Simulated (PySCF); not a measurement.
Ga(Br)(OH)(NH2) (BrGaH3NO), SMILES [NH2][Ga]([OH])[Br]. Atoms are numbered in the order given.

```xyz
7

Ga    -0.7248     0.1343     0.2096
Br     1.4523    -0.2821    -0.4195
O     -1.3692    -0.5711     1.7148
H     -0.7298    -1.1104     2.1975
N     -1.7740     1.2136    -0.7791
H     -2.7620     1.3357    -0.5870
H     -1.4999     1.5605    -1.6905
```

Geometry: B3LYP-D3(BJ)/def2-SVP. The structure was generated by enumeration; whether it is a known compound was not checked. One conformer was computed; it need not be the lowest.

These are PBE0/def2-TZVP (PySCF) values and carry that method's errors.

ESP charges are fitted to the potential on shells at 1.4 to 2.0 van der Waals radii. Atomic charges (e):

```
atom  Mulliken  ESP fit    IAO  meta-Löwdin
----  --------  -------  -----  -----------
Ga1       0.64     0.74   0.94         0.83
Br2      -0.30    -0.25  -0.28        -0.29
O3       -0.55    -0.60  -0.76        -0.71
H4        0.32     0.33   0.36         0.35
N5       -0.63    -0.96  -0.82        -0.68
H6        0.25     0.40   0.28         0.25
H7        0.25     0.35   0.28         0.25
```
